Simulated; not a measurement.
Two structures of CH₅BFNO, closed shell, reached by relaxing down either side of one saddle point (PBE0-D4/def2-TZVP). Energies are electronic, without zero-point energy. Program: an electronic-structure code. Basis: def2-TZVPP and def2-QZVPP. Cores are frozen in the correlated methods. Extrapolation: Hartree–Fock as exp(−7.88 √X), correlation as X^−2.97. First:

```csv
atom,x (Å),y (Å),z (Å)
B1,-0.3877,-0.2796,1.0521
N2,0.4007,0.0609,-0.0601
C3,-0.0944,0.2986,-1.3962
O4,0.0828,-0.5038,2.3147
H5,1.0310,-0.4123,2.4099
F6,-1.7113,-0.4023,0.8961
H7,1.3963,0.1565,0.0421
H8,0.3314,-0.4049,-2.1186
H9,0.1272,1.3149,-1.7370
H10,-1.1761,0.1718,-1.4030
```

Second:

```
atom    x (Å)    y (Å)    z (Å)
  B1  -0.5137   0.0761   1.4062
  N2   0.5738   0.0251   0.1741
  C3  -0.0413  -0.1016  -1.1610
  O4  -0.5255  -0.8821   2.2032
  H5   1.1340  -0.7928   0.3988
  F6  -1.1922   1.2383   1.2257
  H7   1.1826   0.8397   0.1989
  H8   0.7160  -0.1794  -1.9414
  H9  -0.6678   0.7705  -1.3373
 H10  -0.6658  -0.9938  -1.1671
```

**Question.** Which bonds change from the first to the second?

**Answer.** CH₅BFNO ([CH3][NH][B]([OH])[F]) → CH₅N ([CH3][NH2]) + BOF (still joined by a long B–N bond); bonds formed: N2–H5; bonds broken: O4–H5; bonds weakened to dative contacts: B1–N2.

**Question.** Give the saddle point's structure and its height above each. (To be estimated.)

**Answer.** The calculation gives: 2.122 eV above the first and 0.903 eV above the second (CCSD(T) at an estimated basis limit (MP2 extrapolated from triple and quadruple zeta, plus CCSD(T) − MP2 in triple zeta)).
B1  (-0.456, 0.149, 1.330)
N2  (0.517, 0.127, 0.114)
C3  (-0.016, -0.065, -1.233)
O4  (-0.103, -0.909, 1.996)
H5  (0.671, -0.835, 0.916)
F6  (-1.384, 1.085, 1.481)
H7  (1.247, 0.830, 0.134)
H8  (0.785, -0.312, -1.931)
H9  (-0.538, 0.826, -1.589)
H10  (-0.724, -0.895, -1.218)
(Å)

T1 diagnostic: at most 0.014.

Labels in which every atom is bracketed show which atoms are joined, not bond orders.

For scale, one of the runs: CCSD(T)/def2-TZVPP, 225 basis functions, launched by `dft run in.yaml --threads 4 --pin off --events-out ev --progress --plain --max-ram 9574MiB`. Time: 2.8 min of wall clock on 4 CPU threads of an Arm Neoverse N1; the host was shared. Peak host memory: 4 GiB.
